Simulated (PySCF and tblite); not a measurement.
The numbers below are computed, except where a source is named.
**Dynamics report: pyramidal inversion**

System: CH₈OP₂Si₂, numbered as in [CH3:1][O:2][SiH:3]1[PH:4][SiH2:5][PH:6]1.

Motion: pyramidal inversion at P6. The path came from a restrained scan, a climbing-image band and a saddle search at GFN2-xTB; energies are BHandHLYP/pcSseg-1 + D3(BJ)//GFN2-xTB, thermal terms GFN2-xTB. Rates follow Eyring's equation with the number of equivalent paths and no tunnelling. Programs: tblite and PySCF.

| point | symmetry | E(GFN2) kcal/mol | E(DFT) kcal/mol | ZPE change kcal/mol | lowest mode cm⁻¹ | dipole D |
| --- | --- | --- | --- | --- | --- | --- |
| start | C1 | 0.0 | 0.0 | 0.00 | 31 | 1.79 |
| saddle | C1 | 18.8 | 15.4 | -0.83 | 518i | 1.18 |
| end | C1 | 0.8 | -0.6 | -0.01 | 30 | 1.56 |

```
Electronic barrier                                      : 15.4 kcal/mol
Barrier with zero-point energy                          : 14.6 kcal/mol
ΔH‡ (298 K)                                             : 14.5 kcal/mol
ΔS‡ (298 K, symmetry apart)                             : -0.4 cal/(mol K)
Paths                                                   : 1 equivalent path
End point                                               : a different minimum
Mean lifetime of the start against this motion at 298 K : 8.8 ms
Launched as `OMP_NUM_THREADS=1 python ens_run.py task.json out`
```

```csv
T/K,ΔG‡ kcal/mol,k s⁻¹,ΔG kcal/mol,k back s⁻¹
150,14.6,1.6×10⁻⁹,-0.6,2×10⁻¹⁰
200,14.6,0.00044,-0.6,9.2×10⁻⁵
250,14.6,0.84,-0.6,0.24
298,14.7,114,-0.6,39
350,14.7,5070,-0.6,2020
400,14.7,7.8×10⁴,-0.7,3.5×10⁴
500,14.8,3.6×10⁶,-0.7,1.9×10⁶
```

ΔG and ΔG‡ leave out symmetry numbers and mirror images; rates count paths: 1 out, 1 back.
